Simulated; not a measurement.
Reactions of CH$_{9}$FN$_{2}$Si$_{2}$ (`C[SiH](N)[SiH](N)F`).

Gas-phase electronic energies from the program, PBE0-D4/def2-TZVP geometries. CBS: MP2 limit from def2 TZ/QZ plus the TZ coupled-cluster correction, frozen cores. This one scheme is used for every species, atoms too. No spin–orbit coupling; open shells (•) take unrestricted orbitals. Spin–orbit coupling would lower the free atoms: a little for C, F, Si. Bonds to Se are less sure, by a few kJ/mol each and by 10 to 20 or more in all where they break to atoms, as the def2 sets lack core-valence functions. Scalar relativity is left out up to krypton. Each species was taken in one conformer, which may not be the lowest.

Question: Order these by ΔE at CCSD(T)/CBS, lowest first. (Estimate.)
A. `C[Si@H](N)[Si@@H](N)F` → `C[SiH](N)N` + `F[SiH]`
B. `C[Si@H](N)[Si@@H](N)F` + CH₃OH → `CO[SiH](N)F` + `C[SiH2]N`
C. `C[Si@H](N)[Si@@H](N)F` + CH₃OH → `CO[Si@@H](N)[Si@H](N)F` + CH₄
D. `C[Si@H](N)[Si@@H](N)F` + H₂Se → `N[SiH](F)[SeH]` + `C[SiH2]N`
E. `C[Si@H](N)[Si@@H](N)F` → `N[SiH2]F` + `C[Si]N`
F. `C[Si@H](N)[Si@@H](N)F` → `C[SiH2]N` + `N[Si]F`
G. `C[Si@H](N)[Si@@H](N)F` + `N[SiH](O)F` → `N[Si@@H](F)O[Si@@H](N)F` + `C[SiH2]N`
H. `C[Si@H](N)[Si@@H](N)F` → C• + F• + 9 H• + 2 N• + 2 Si•

Answer: G (-146.3 kJ/mol), B (-129.9 kJ/mol), C (-113.3 kJ/mol), D (-76.9 kJ/mol), F (+121.3 kJ/mol), E (+142.5 kJ/mol), A (+195.5 kJ/mol), H (+5402.6 kJ/mol).

Largest T1 diagnostic: 0.015, for `F[SiH]`.

Wall-clock times of runs on species here (3 to 16 atoms): PBE0-D4/def2-TZVP relaxation (15 runs), 0.85 to 89 s each on 2 to 4 threads, plus one NVIDIA H100 GPU for 3 of the runs; PBE0-D4/def2-TZVP vibrational analysis (13 runs), 1.7 s to 3.7 min each on 2 to 4 threads, plus one NVIDIA H100 GPU for one of the runs. They ran on AMD EPYC 7R13 or Arm Neoverse V2 (where recorded). Some hosts and some GPUs were shared, so the times are rough. The program was a development build.
